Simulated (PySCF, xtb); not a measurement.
B(H)2(Cl)(NH3) (BClH5N), SMILES ClB.N (of its parts, which are bonded in the computed structure), neutral, multiplicity 1.

The structure is a stationary point at B3LYP-D3(BJ)/def2-TZVP.

These are IEF-PCM-ωB97X/def2-SVP in PySCF values and carry that method's errors.

The values are the electrostatic part of the solvation free energy, E(continuum) − E(gas) at the gas-phase geometry, in a cavity of scaled van der Waals radii (PySCF's table); cavitation and dispersion terms are not included. In vacuum the orbital gap is 12.06 eV. The dipole moment in vacuum is 6.39 D.

### Question
Estimate the values in water (ε = 78.36), toluene (ε = 2.37), diethylether (ε = 4.24). (An estimate is asked for; the answer gives what the named calculation found.)

### Answer

| solvent | ε | ΔG(elec) (kcal/mol) | dipole (D) | gap (eV) |
|---|---|---|---|---|
| water | 78.36 | -15.8 | 7.62 | 13.83 |
| toluene | 2.37 | -7.7 | 6.98 | 12.95 |
| diethylether | 4.24 | -11.0 | 7.24 | 13.32 |

For comparison, GFN2-xTB/ALPB(water) (xtb, at the GFN2-xTB geometry, all terms of that model) gives -16.8 kcal/mol.
